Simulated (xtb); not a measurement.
xtb input (GFN1-xTB):

```bash
xtb mol.xyz --gfn 1 --sp --chrg 0 --uhf 0
```
mol.xyz:
```
2

B     -0.00000000    -0.00000000    -0.73649529
N      0.00000000     0.00000000     0.52606806
```

End of the output:

```
         :::::::::::::::::::::::::::::::::::::::::::::::::::::
         ::                     SUMMARY                     ::
         :::::::::::::::::::::::::::::::::::::::::::::::::::::
         :: total energy              -4.475003341010 Eh    ::
         :: gradient norm              0.132504129458 Eh/a0 ::
         :: HOMO-LUMO gap              2.109166575665 eV    ::
         ::.................................................::
         :: SCC energy                -4.539617582598 Eh    ::
         :: -> electrostatic           0.017448341229 Eh    ::
         :: repulsion energy           0.064831679166 Eh    ::
         :: dispersion energy         -0.000217437578 Eh    ::
         :: halogen bond corr.         0.000000000000 Eh    ::
         :: add. restraining           0.000000000000 Eh    ::
         :: total charge               0.000000000000 e     ::
         :::::::::::::::::::::::::::::::::::::::::::::::::::::

           -------------------------------------------------
          |                Property Printout                |
           -------------------------------------------------

    * Orbital Energies and Occupations

         #    Occupation            Energy/Eh            Energy/eV
      -------------------------------------------------------------
         1        2.0000           -0.7169142             -19.5082
         2        2.0000           -0.5069377             -13.7945
         3        2.0000           -0.4518050             -12.2942
         4        2.0000           -0.4518050             -12.2942 (HOMO)
         5                         -0.3742946             -10.1851 (LUMO)
         6                         -0.2042160              -5.5570
         7                         -0.2042160              -5.5570
         8                          0.8526269              23.2012
      -------------------------------------------------------------
                  HL-Gap            0.0775104 Eh            2.1092 eV
             Fermi-level           -0.4130498 Eh          -11.2397 eV

  Mulliken/CM5 charges         n(s)   n(p)   n(d)
     1B     0.34829  0.35684   1.139  1.513  0.000
     2N    -0.34829 -0.35684   1.668  3.681  0.000

Wiberg/Mayer (AO) data.
largest (>0.10) Wiberg bond orders for each atom

 ---------------------------------------------------------------------------
     #   Z sym  total        # sym  WBO       # sym  WBO       # sym  WBO
 ---------------------------------------------------------------------------
     1   5 B    3.157 --     2 N    3.157
     2   7 N    3.157 --     1 B    3.157
 ---------------------------------------------------------------------------

Topologies differ in total number of bonds
Writing topology from bond orders to xtbtopo.mol

 dipole moment from electron density (au)
     X       Y       Z
  -0.0000   0.0000  -1.4494  total (Debye):    3.684

           -------------------------------------------------
          | TOTAL ENERGY               -4.475003341010 Eh   |
          | GRADIENT NORM               0.132504129458 Eh/α |
Note: The following floating-point exceptions are signalling: IEEE_DENORMAL
normal termination of xtb
          | HOMO-LUMO GAP               2.109166575665 eV   |
           -------------------------------------------------

------------------------------------------------------------------------
------------------------------------------------------------------------
 total:
 SCF:
```

This is an excited singlet: at this geometry the triplet lies 0.76 eV lower at wB97M-V/def2-TZVPD.
